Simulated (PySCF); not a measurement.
Bonds: Mo1-O2 1.661 Å, Mo1-O3 1.660 Å, Mo1-Br4 2.402 Å, Mo1-Br5 2.396 Å.

Geometry: PBE0-D3(BJ)/def2-SVP; GIAO absolute shieldings from PySCF 2.14.0 with density-fitted response routines, gas phase, scalar relativity only through the core potential, averaged over equivalent atoms.

At KT2/pcSseg-1 (def2-TZVP on Mo) (156 basis functions, 26 s wall time on 1 thread of an Arm Neoverse V1, shared host):
```
  atoms  σ (ppm)
  O2/O3   -665.6
Br4/Br5   1643.7
```

Question: What do these become at PBE0/pcSseg-1 (def2-TZVP on Mo)?

Answer: 
| atoms | σ at PBE0/pcSseg-1 (def2-TZVP on Mo) | change |
| --- | --- | --- |
| O2/O3 | -793.9 | -128.3 |
| Br4/Br5 | 1725.1 | +81.4 |

The largest change is at O2/O3 (oxygen bonded to Mo). Cost: 156 basis functions, 18 s wall time on 1 thread of an Arm Neoverse V1, shared host.

Mo is described by an effective core potential, so it has no shielding of its own here; spin–orbit effects on the atoms bonded to it, which can be large, are absent, and the values of these neighbours are rough. Relativistic effects, spin–orbit coupling among them, are left out; they matter for Br and for the light atoms bonded to it.
